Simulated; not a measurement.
# Molecular dynamics of H11NOSi2

input.yaml

```yaml
crystal:
  periodic: [false, false, false]
  atoms:
    - { symbol: Si, position_ang: [-0.2525, -0.1399, -1.3295] }
    - { symbol: H, position_ang: [0.398, -1.161, 0.1048] }
    - { symbol: H, position_ang: [-1.0641, 0.6885, -2.2903] }
    - { symbol: H, position_ang: [-0.7219, -1.4528, -1.8059] }
    - { symbol: Si, position_ang: [1.7042, 1.0642, -1.1647] }
    - { symbol: H, position_ang: [-1.1931, -0.0208, 1.2543] }
    - { symbol: O, position_ang: [-1.5493, 0.5042, 0.1432] }
    - { symbol: H, position_ang: [0.1532, -1.2023, 1.0568] }
    - { symbol: "N", position_ang: [-0.5372, -0.7863, 2.1328] }
    - { symbol: H, position_ang: [2.0745, 1.4473, 0.2037] }
    - { symbol: H, position_ang: [2.8175, 0.2634, -1.691] }
    - { symbol: H, position_ang: [1.7067, 2.3017, -1.9564] }
    - { symbol: H, position_ang: [-2.4273, 0.1886, -0.0611] }
    - { symbol: H, position_ang: [0.0093, -0.2434, 2.7831] }
    - { symbol: H, position_ang: [-1.1179, -1.4516, 2.6203] }
magnetization:
  spin_polarized: true
basis:
  gaussian: { orbitals: STO-3G }
hamiltonian:
  xc: pbe0
md:
  timestep: 0.5
  n_steps: 150
  ensemble: nve
  temperature: 600.0
  initial_velocities: maxwell_boltzmann
  seed: 364958
```

Launched with:

```bash
$ dft run input.yaml --threads 1 --pin off --max-ram 2048MiB --backend cpu --events-out ev --progress --plain --runs-dir out
```

It starts from a rough guess of a transition structure, not a stationary point.

Output, in part (one step line in 6, the closing report, with atoms numbered from 0):

```
md step     0: t =     0.00 fs  T =   600.0 K  F+E_penalty+E_count = -19226.30770110 eV  E_kin = 1.008228 eV  conserved = -19225.29947311 eV  (24 SCF iters)
md step     6: t =     3.00 fs  T =   542.5 K  F+E_penalty+E_count = -19226.20875735 eV  E_kin = 0.911599 eV  conserved = -19225.29715792 eV  (29 SCF iters)
md step    12: t =     6.00 fs  T =   906.3 K  F+E_penalty+E_count = -19226.82702609 eV  E_kin = 1.522918 eV  conserved = -19225.30410798 eV  (29 SCF iters)
md step    18: t =     9.00 fs  T =   693.1 K  F+E_penalty+E_count = -19226.45842992 eV  E_kin = 1.164677 eV  conserved = -19225.29375270 eV  (28 SCF iters)
md step    24: t =    12.00 fs  T =  1100.7 K  F+E_penalty+E_count = -19227.15411918 eV  E_kin = 1.849596 eV  conserved = -19225.30452359 eV  (26 SCF iters)
md step    30: t =    15.00 fs  T =   923.7 K  F+E_penalty+E_count = -19226.85053034 eV  E_kin = 1.552101 eV  conserved = -19225.29842979 eV  (27 SCF iters)
md step    36: t =    18.00 fs  T =  1104.5 K  F+E_penalty+E_count = -19227.15975839 eV  E_kin = 1.856050 eV  conserved = -19225.30370821 eV  (23 SCF iters)
md step    42: t =    21.00 fs  T =   917.7 K  F+E_penalty+E_count = -19226.84031989 eV  E_kin = 1.542060 eV  conserved = -19225.29826030 eV  (27 SCF iters)
md step    48: t =    24.00 fs  T =  1194.6 K  F+E_penalty+E_count = -19227.31417542 eV  E_kin = 2.007414 eV  conserved = -19225.30676108 eV  (27 SCF iters)
md step    54: t =    27.00 fs  T =  1372.1 K  F+E_penalty+E_count = -19227.61526347 eV  E_kin = 2.305613 eV  conserved = -19225.30965002 eV  (23 SCF iters)
md step    60: t =    30.00 fs  T =  1273.8 K  F+E_penalty+E_count = -19227.43917680 eV  E_kin = 2.140490 eV  conserved = -19225.29868682 eV  (27 SCF iters)
md step    66: t =    33.00 fs  T =  1233.9 K  F+E_penalty+E_count = -19227.37624771 eV  E_kin = 2.073438 eV  conserved = -19225.30280955 eV  (26 SCF iters)
md step    72: t =    36.00 fs  T =  1213.2 K  F+E_penalty+E_count = -19227.33957324 eV  E_kin = 2.038677 eV  conserved = -19225.30089653 eV  (24 SCF iters)
md step    78: t =    39.00 fs  T =  1102.0 K  F+E_penalty+E_count = -19227.14590034 eV  E_kin = 1.851823 eV  conserved = -19225.29407712 eV  (27 SCF iters)
md step    84: t =    42.00 fs  T =  1311.9 K  F+E_penalty+E_count = -19227.50818746 eV  E_kin = 2.204424 eV  conserved = -19225.30376312 eV  (26 SCF iters)
md step    90: t =    45.00 fs  T =  1235.6 K  F+E_penalty+E_count = -19227.37730381 eV  E_kin = 2.076306 eV  conserved = -19225.30099741 eV  (24 SCF iters)
md step    96: t =    48.00 fs  T =  1365.9 K  F+E_penalty+E_count = -19227.59915582 eV  E_kin = 2.295304 eV  conserved = -19225.30385168 eV  (27 SCF iters)
md step   102: t =    51.00 fs  T =  1441.2 K  F+E_penalty+E_count = -19227.73254990 eV  E_kin = 2.421749 eV  conserved = -19225.31080093 eV  (26 SCF iters)
md step   108: t =    54.00 fs  T =  1319.5 K  F+E_penalty+E_count = -19227.52133068 eV  E_kin = 2.217248 eV  conserved = -19225.30408287 eV  (24 SCF iters)
md step   114: t =    57.00 fs  T =  1421.6 K  F+E_penalty+E_count = -19227.69776536 eV  E_kin = 2.388880 eV  conserved = -19225.30888508 eV  (27 SCF iters)
md step   120: t =    60.00 fs  T =  1202.5 K  F+E_penalty+E_count = -19227.32312386 eV  E_kin = 2.020579 eV  conserved = -19225.30254462 eV  (26 SCF iters)
md step   126: t =    63.00 fs  T =  1316.2 K  F+E_penalty+E_count = -19227.51615215 eV  E_kin = 2.211747 eV  conserved = -19225.30440524 eV  (26 SCF iters)
md step   132: t =    66.00 fs  T =  1185.8 K  F+E_penalty+E_count = -19227.29565863 eV  E_kin = 1.992617 eV  conserved = -19225.30304170 eV  (27 SCF iters)
md step   138: t =    69.00 fs  T =  1060.4 K  F+E_penalty+E_count = -19227.07597622 eV  E_kin = 1.781818 eV  conserved = -19225.29415793 eV  (27 SCF iters)
md step   144: t =    72.00 fs  T =  1214.6 K  F+E_penalty+E_count = -19227.34219776 eV  E_kin = 2.040997 eV  conserved = -19225.30120084 eV  (24 SCF iters)
md step   150: t =    75.00 fs  T =  1129.3 K  F+E_penalty+E_count = -19227.19444012 eV  E_kin = 1.897663 eV  conserved = -19225.29677675 eV  (25 SCF iters)
Total energy: -19227.19446538 eV, -706.5863639422 hartree
Atom 0 at    -0.440838     0.263534    -1.661183 Å, force    -0.284788     0.124198     1.124741 eV/Å
Atom 1 at     2.856446    -3.925173     2.344253 Å, force    -2.156005     2.142755     1.496519 eV/Å
Atom 2 at    -0.907800     1.112028    -2.779198 Å, force    -0.210389    -0.120577     0.856430 eV/Å
Atom 3 at    -0.785754    -1.051417    -2.139013 Å, force     0.440230    -0.374688    -0.105314 eV/Å
Atom 4 at     1.715250     1.001914    -1.228819 Å, force    -1.058687    -1.522439    -0.534888 eV/Å
Atom 5 at    -0.915988    -0.540429     1.761720 Å, force     0.638969    -0.432326     3.565858 eV/Å
Atom 6 at    -1.385082     0.358016    -0.083398 Å, force    -0.632740    -1.490718    -2.138940 eV/Å
Atom 7 at     2.335216    -3.407172     2.704385 Å, force     2.149644    -2.136939    -1.498140 eV/Å
Atom 8 at    -0.622101    -0.909272     2.846135 Å, force    -2.207046     0.394907    -1.658416 eV/Å
Atom 9 at     1.609372     1.087617     0.200912 Å, force     0.580162     0.410585     0.224196 eV/Å
Atom 10 at     2.935868     0.170689    -1.615970 Å, force    -1.552619     1.167880     0.227393 eV/Å
Atom 11 at     1.508226     2.290133    -1.871524 Å, force     1.010342    -0.032588     0.266295 eV/Å
Atom 12 at    -2.187282    -0.320336    -0.329513 Å, force     1.746212     1.612905     0.516088 eV/Å
Atom 13 at    -0.768157    -0.057779     3.523311 Å, force     0.082464    -0.644948    -1.582925 eV/Å
Atom 14 at    -1.532312    -1.476646     3.130985 Å, force     1.454252     0.901994    -0.758898 eV/Å
Dipole moment:    -0.181899     0.109686    -0.342047 e Å
```

The run went to its last step. The conserved energy stayed within 0.86 meV per atom of its start (net change 0.18 meV per atom), so the integration is sound. The kinetic energy rose, since the run started high on the potential surface and went downhill. It ends in pieces (H2 + H3N + H6OSi2), so much of that is their flight and rotation, not heat. A run of 0.075 ps of so small a system gives no equilibrium averages. The orbitals were unrestricted but ended closed-shell. Limits of this set-up: minimal basis.

The planned step would form Si1–O7, H6–N9, H2–H8 and break Si1–H2, H6–O7, H8–N9. These pairs go: Si1–O7 2.07 → 1.84 Å, H6–N9 1.34 → 1.18 Å, H2–H8 0.98 → 0.82 Å, Si1–H2 1.88 → 6.67 Å, H6–O7 1.28 → 2.11 Å, H8–N9 1.34 → 3.87 Å. In the last frame they stand as after the step (other bonds may differ from the relaxed reactants and products). It ends as H2 + H3N + H6OSi2. Pairs count as bonded within 1.25 times the sum of covalent radii (0.12 Å more for H–H).

Last frame:

```xyz
15
Properties=species:S:1:pos:R:3
Si -0.441 0.264 -1.661
H 2.856 -3.925 2.344
H -0.908 1.112 -2.779
H -0.786 -1.051 -2.139
Si 1.715 1.002 -1.229
H -0.916 -0.540 1.762
O -1.385 0.358 -0.083
H 2.335 -3.407 2.704
N -0.622 -0.909 2.846
H 1.609 1.088 0.201
H 2.936 0.171 -1.616
H 1.508 2.290 -1.871
H -2.187 -0.320 -0.330
H -0.768 -0.058 3.523
H -1.532 -1.477 3.131
```

Run time: 16 min on 1 thread of Arm Neoverse N1, on a shared host, peak memory 0.16 GiB.
